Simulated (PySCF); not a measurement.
Positional isomers: thiophene fluoro+boryl. Isolated molecules, 0 K electronic values unless said otherwise. One relaxed conformer stands for each flexible species; it need not be the lowest. Strings in code marks are SMILES.

The T1 excitation (TDA) from two functionals at the same geometries (B3LYP-D3(BJ)/def2-SVP), both in PySCF: PBE-D3(BJ)/def2-TZVP and B3LYP-D3(BJ)/def2-TZVP. B3LYP has the VWN-RPA correlation part, as in Gaussian. Excitations are Tamm–Dancoff values on a coarser integration grid. The basis has no diffuse functions, so Rydberg states are missing or too high.

```csv
species,PBE-D3(BJ)/def2-TZVP (eV)
`Bc1ccc(F)s1`,2.92
`Bc1ccsc1F`,2.91
`Fc1scc(c1)B`,2.80
`Bc1cscc1F`,2.94
`Bc1c(F)ccs1`,2.94
```

Q: What does B3LYP-D3(BJ)/def2-TZVP give for each?

A: 
- `Bc1ccc(F)s1`: 3.00
- `Bc1ccsc1F`: 3.12
- `Fc1scc(c1)B`: 3.01
- `Bc1cscc1F`: 3.21
- `Bc1c(F)ccs1`: 3.06
Over these rows, drawn at random from the members with no instability flagged (it was tested for open shells, ions and some series alone), PBE minus B3LYP-D3(BJ): mean -0.18 eV, from -0.28 eV to -0.08 eV.
